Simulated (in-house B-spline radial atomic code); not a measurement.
Ra. Computed with a B-spline radial atomic code. Model: non-relativistic spherical atom: semilocal Troullier-Martins pseudo-atom, one channel per l, against all electrons, high spin, G0W0 and RPA with empty states to l = 8, local potential for every l without a channel, a model core (radius 0 = none) keeps its share of the functional.

The core holds an angular momentum without a channel of its own, so the local potential lets valence electrons into it.

Without relativity these are model numbers for so heavy an element.

What the tables leave out is listed at the end.

The pseudopotential gives back the lowest level of each angular momentum of its own functional in the configuration it was made in; a second state of the same l is only approximately right. Exact exchange, RPA and GW see the smooth pseudo-orbitals and miss the exchange with the core, for which the functional's share stands in. The column with an uncorrelated core keeps all orbitals and exact exchange, and so separates missing core correlation from pseudisation. Only the three outermost levels and the lowest empty one were computed. RPA here is direct RPA, with no exchange kernel, and its energies carry an (l + 1/2)⁻⁴ tail. A hybrid on a potential with a model core restores only its own semilocal share of the core's exchange.

Command:
```bash
python run_psgw.py task.json out
```
Settings (lengths in bohr, energies in hartree):
```
Z                      88
electrons              88
configuration          [Rn] 7s2
generated_in           [Rn] 7s2
functional             pbe,pbe
core_shells            14
radius_factor          0.8
core_correction        False
ion_configuration      [Rn] 7s1
```

Run time, properties included: 40 s on 1 thread of Intel(R) Xeon(R) 6975P-C (Granite Rapids), on a shared host.

Given: made with PBE; model core radius 0 bohr; local radius 1.808 bohr; mean-field start PBE0.

Valence shells of the generating configuration: 6p, 7s.

Channel: s 3.4, p 1.527, d 2.136 (radii in bohr).

Computed: largest level miss in the spin-unpolarised generating configuration 0 eV; valence RPA correlation energy all-electron orbitals -0.29296 hartree; valence RPA correlation energy pseudo -0.38788 hartree; all-electron RPA polarisability, core included 201.33 bohr³; ionisation by mean-field pseudo minus all 0.086 eV; ionisation by RPA all-electron 5.0538 eV; ionisation by RPA pseudo minus all 0.189 eV.

```json
{"level": "7s", "occupied": "1", "mean-field all-electron (eV)": "-3.4204", "mean-field pseudo minus all (eV)": "-0.073", "G0W0 all-electron (eV)": "-4.9747", "G0W0 uncorrelated core minus all (eV)": "0.073", "G0W0 pseudo minus all (eV)": "-0.242", "exchange self-energy all-electron (eV)": "-5.7707", "exchange self-energy pseudo (eV)": "-5.9485"}
{"level": "6d (empty)", "occupied": "0", "mean-field all-electron (eV)": "-1.8296", "mean-field pseudo minus all (eV)": "0.138", "G0W0 all-electron (eV)": "-0.83453", "G0W0 uncorrelated core minus all (eV)": "0.122", "G0W0 pseudo minus all (eV)": "0.11", "exchange self-energy all-electron (eV)": "-4.2234", "exchange self-energy pseudo (eV)": "-2.6324"}
```

What is the ionisation by mean-field all-electron?

4.7245 eV.

What is the pseudo-atom RPA polarisability?

185.06 bohr³.

Given: mean-field start Hartree-Fock.

Computed: valence RPA correlation energy all-electron orbitals -0.22519 hartree; valence RPA correlation energy pseudo -0.31132 hartree; all-electron RPA polarisability, core included 173.51 bohr³; pseudo-atom RPA polarisability 118.15 bohr³; ionisation by mean-field all-electron 3.9015 eV; ionisation by RPA pseudo minus all 0.232 eV.

```json
{"level": "7s", "occupied": "1", "mean-field all-electron (eV)": "-4.0483", "mean-field pseudo minus all (eV)": "-0.535", "G0W0 all-electron (eV)": "-4.9113", "G0W0 uncorrelated core minus all (eV)": "0.067", "G0W0 pseudo minus all (eV)": "-0.219", "exchange self-energy all-electron (eV)": "-5.3301", "exchange self-energy pseudo (eV)": "-6.5796"}
{"level": "6p", "occupied": "1", "mean-field all-electron (eV)": "-22.309", "mean-field pseudo minus all (eV)": "2.558", "G0W0 all-electron (eV)": "-22.587", "G0W0 uncorrelated core minus all (eV)": "0.13", "G0W0 pseudo minus all (eV)": "2.523", "exchange self-energy all-electron (eV)": "-21.181", "exchange self-energy pseudo (eV)": "-14.141"}
```

What is the ionisation by RPA all-electron?

4.6981 eV.

What is the ionisation by mean-field pseudo minus all?

0.449 eV.

Among the listed levels the largest G0W0 shift of the pseudo-atom is +2.52 eV, for 6p on the Hartree-Fock start, while leaving the core uncorrelated moves that level by +0.13 eV. So pseudisation and the lost core exchange, not the missing core correlation, make the error. Not in the tables (levels of low weight, unsolved or above zero; the highest and the empty levels are kept at any weight): the PBE start was refused, since an empty level lay at or below an occupied one; on PBE0 the G0W0 levels 6p (pseudo minus all +1.71 eV, weights 0.57 and 0.40).
